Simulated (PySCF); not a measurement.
Estimate the missing entries of this data sheet.

C8H9 (charge +1).
Z-matrix (Å and degrees, PBE0-D3(BJ)/def2-SVP geometry), rows numbered from 1:
```
C 
C   1  1.4568
C   2  1.3914  1  128.70
C   3  1.4305  2  122.71  1    -0.11
C   4  1.3771  3  119.86  2   179.92
C   5  1.4063  4  119.70  3     0.02
C   6  1.4027  5  121.74  4    -0.01
C   7  1.3788  6  119.16  5     0.02
H   1  1.1071  2  108.49  3   124.32
H   1  1.1072  2  108.44  3  -123.95
H   1  1.0948  2  115.80  3     0.15
H   2  1.0987  1  115.50  3   179.94
H   4  1.0911  3  120.16  2    -0.08
H   5  1.0915  4  120.44  3  -179.99
H   6  1.0936  5  119.07  4   179.99
H   7  1.0914  6  120.17  5  -179.99
H   8  1.0931  3  119.12  2     0.05
```

```csv
property,level,value
point group,PBE0-D3(BJ)/def2-SVP,?
"rotational constants A, B, C",PBE0-D3(BJ)/def2-SVP,"4.923, 1.503, 1.160 GHz"
HOMO energy,CAM-B3LYP/def2-SVPD,-13.69 eV
LUMO energy,CAM-B3LYP/def2-SVPD,-7.31 eV
lowest singlet excitation,TDDFT CAM-B3LYP/def2-SVPD,?
strongest line among the 10 lowest singlet transitions,TDDFT CAM-B3LYP/def2-SVPD,?
lowest triplet excitation (Tamm–Dancoff),TDA CAM-B3LYP/def2-SVPD,?
static isotropic polarisability,CAM-B3LYP/def2-SVPD,95.1 au
vertical ionisation energy,ΔSCF CAM-B3LYP/def2-SVPD,14.32 eV
vertical electron affinity,ΔSCF CAM-B3LYP/def2-SVPD,6.74 eV
electronic spatial extent ⟨r²⟩ about the centre of nuclear charge,CAM-B3LYP/def2-SVPD,?
13C chemical shifts (computed TMS as zero) by class,GIAO KT3/pcSseg-1,"210.5 (C2), 154.2 (C6), 139.9 (C4/C8), 131.3 (C3), 129.2 (C5/C7), 30.3 (C1) ppm"
1H chemical shifts (computed TMS as zero) by class,GIAO KT3/pcSseg-1,"9.14 (H12), 8.62 (H15), 8.23 (H13/H17), 8.09 (H14/H16), 3.66 (H9/H10/H11) ppm"
largest of the computed one-bond spin–spin couplings (means over like bonds),"B3LYP/pcJ-1, spin–dipole term left out","13C–1H +184.2 (C5–H14 and 1 like it), 13C–1H +178.6 (C4–H13 and 1 like it), 13C–1H +177.9 (C6–H15), 13C–1H +167.0 (C2–H12), 13C–1H +139.4 (C1–H9 and 2 like it), 13C–13C +61.0 (C4–C5 and 1 like it), 13C–13C +60.2 (C2–C3), 13C–13C +57.4 (C3–C4 and 1 like it) Hz"
```

The electronic properties come from PySCF, for the isolated species, density fitting. NMR classes are plain means over equivalent atoms (diastereotopic ones count apart unless rotation or inversion swaps them), as if these changed places fast; in this geometry the members of some classes differ.

(1) What is the lowest triplet excitation (Tamm–Dancoff)?

(2) Give the electronic spatial extent ⟨r²⟩ about the centre of nuclear charge.

(3) The lowest singlet excitation?

(4) The point group?

(5) The strongest line among the 10 lowest singlet transitions?

Results:

(1) 2.44 eV.

(2) 1003 bohr².

(3) 3.46 eV (358 nm, f = 0.032).

(4) Cs.

(5) S2 at 4.58 eV (271 nm, f = 0.505).

No computed singlet falls in the visible range (750 to 380 nm, 1.65 to 3.26 eV); S1 lies 0.20 eV above its blue end. In wavenumbers S1 is 27900 cm⁻¹ (1 eV = 8065.54 cm⁻¹). With B = h/(8π²I), that is 505.379 GHz u Å² over I, the principal moments of inertia are 102.6, 336.3 and 435.9 u Å² (most abundant isotopes); the inertial defect Ic − Ia − Ib is -3.0 u Å² (zero for a rigid planar frame, negative otherwise). The rotational constants make it an asymmetric top with κ = (2B − A − C)/(A − C) = -0.82, nearer the prolate limit (−1).

One conformer stands for the species.

Wall time of the runs with 17 atoms in the input: KT3/pcSseg-1 NMR shielding, 32 s; PBE0-D3(BJ)/def2-SVP geometry optimisation, 65 s; B3LYP/pcJ-1 indirect spin-spin coupling, 82 s; TDDFT CAM-B3LYP/def2-SVPD, 3.2 min. They ran on one thread (processor not recorded). The times give a sense of scale, and aren't a controlled comparison.
